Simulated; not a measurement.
Results of a calculation; reference values are marked as such.
Te+, 51 electrons, occupied as [Kr] 4d10 5s2 5p3. Level of theory: Dirac Kohn-Sham, B86b exchange with PBE correlation, spin-unpolarised, spherical densities, finite nucleus; open shells fill j = l - 1/2 first; Fermi nuclear charge, rms radius 4.7423 fm (a radial shooting solver on a logarithmic mesh with Libxc functionals).

Unscreened Slater integrals over Kohn-Sham orbitals (eV). Large and small components are both included.

integral,value
"F0(5p3/2,5p3/2)",9.7474
"F2(5p3/2,5p3/2)",5.2214
"F0(5p3/2,5p1/2)",9.9378
"G2(5p3/2,5p1/2)",5.3017
"F0(5p3/2,5s1/2)",10.684
"G1(5p3/2,5s1/2)",6.8970
"F0(5p3/2,4d5/2)",12.303
"F2(5p3/2,4d5/2)",3.2233
"G1(5p3/2,4d5/2)",1.0122
"G3(5p3/2,4d5/2)",0.92163
"F0(5p1/2,5p1/2)",10.143
"F0(5p1/2,5s1/2)",10.953
"G1(5p1/2,5s1/2)",7.2990
"F0(5p1/2,4d5/2)",12.754
"G3(5p1/2,4d5/2)",1.0494
"F0(5s1/2,5s1/2)",12.042
"F0(5s1/2,4d5/2)",14.769
"G2(5s1/2,4d5/2)",1.8748
"F0(4d5/2,4d5/2)",25.205
"F2(4d5/2,4d5/2)",12.714
"F4(4d5/2,4d5/2)",8.4110

The run behind this needed 0.13 s of wall time on one thread (processor not recorded).
